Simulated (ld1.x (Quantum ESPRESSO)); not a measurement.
## PBEsol ultrasoft dataset for Nd (Z = 60), scalar-relativistic all-electron reference.

ld1.x (Quantum ESPRESSO) 7.5 was run on this input:

```
&input
   title='Nd', zed=60., rel=1, dft='PBESOL', iswitch=3,
   config='[Xe] 4f3 5d1 6s2 6p0',
   nld=4, rlderiv=2.90, eminld=-5.0, emaxld=5.0, deld=0.02
 /
 &inputp
   pseudotype=3, tm=.true., lloc=-1, rcloc=0.85,
   nlcc=.true., new_core_ps=.true., rcore=0.60,
   which_augfun='PSQ', rmatch_augfun_nc=.true.,
   file_pseudopw='Nd.UPF', file_wfcaegen='ae.wfc', file_wfcncgen='nc.wfc', file_beta='beta', file_chi='chi', file_wfcusgen='us.wfc'
 /
8
5S  1  0   2.00   0.00  2.10  2.60  0.0
6S  2  0   2.00   0.00  2.10  2.60  0.0
5P  2  1   6.00   0.00  2.45  2.65  0.0
6P  3  1   0.00   0.00  2.45  2.65  0.0
5D  3  2   1.00   0.00  1.85  2.30  0.0
5D  3  2   0.00   3.35  1.85  2.30  0.0
4F  4  3   3.00   0.00  0.95  1.10  0.0
4F  4  3   0.00   2.35  0.95  1.10  0.0
 &test
   configts(1)='4f3 5s2 5p6 5d1 6s2 6p0'
 /
```

Command:

```bash
ld1.x < Nd.in > Nd.out
```

Resulting log (shortened: banner, matrices, multipoles, cross overlaps and the repeated all-electron block are left out):

```
[... start of the log left out ...]
     s(5D/5D) =  1.000000  <r> =   2.8874  <r2> =   10.1564  r(max) =   2.0764
     s(6S/6S) =  1.000000  <r> =   4.1946  <r2> =   19.9304  r(max) =   3.5990
     s(6P/6P) =  1.000000  <r> =   5.7471  <r2> =   37.9900  r(max) =   4.7382

     ------------------------ End of All-electron run ------------------------

     --------------------- Generating US pseudopotential ---------------------

      Generating local potential from pseudized AE potential:
      Matching radius rcloc =   0.8500

      Local pseudo, rcloc= 0.844 Estimated cut-off energy=    34.50 Ry

      Computing core charge for nlcc:

       r > 0.60 : true rho core
      Core charge pseudized with two Bessel functions
      Integrated core pseudo-charge :  21.55
      Wfc-us  5S rcutus= 2.600  Estimated cut-off energy=     8.43 Ry
      Wfc-us  6S rcutus= 2.600  Estimated cut-off energy=    17.14 Ry
      Wfc-us  5P rcutus= 2.666  Estimated cut-off energy=    12.05 Ry
      Wfc-us  6P rcutus= 2.666  Estimated cut-off energy=    22.26 Ry
      Wfc-us  5D rcutus= 2.295  Estimated cut-off energy=    21.27 Ry
      Wfc-us  5D rcutus= 2.295  Estimated cut-off energy=    37.85 Ry
      Wfc-us  4F rcutus= 1.111  Estimated cut-off energy=   126.72 Ry
      Wfc-us  4F rcutus= 1.111  Estimated cut-off energy=   159.31 Ry

     Q pseudized with Bessel functions
     Expected ecutrho=     666.0797 due to l1=  3   l2=  3

 %%%%%%%%%%%%%%%%%%%%%%%%%%%%%%%%%%%%%%%%%%%%%%%%%%%%%%%%%%%%%%%%%%%%%%%%%%%%%%
     Error in routine chargeps (1):
     negative rho
 %%%%%%%%%%%%%%%%%%%%%%%%%%%%%%%%%%%%%%%%%%%%%%%%%%%%%%%%%%%%%%%%%%%%%%%%%%%%%%

     stopping ...
```

The run stopped because the spherical valence density built from the smooth waves and the augmentation charge turned negative at some radius.

The run took about 0.16 s on one core of a shared server CPU.
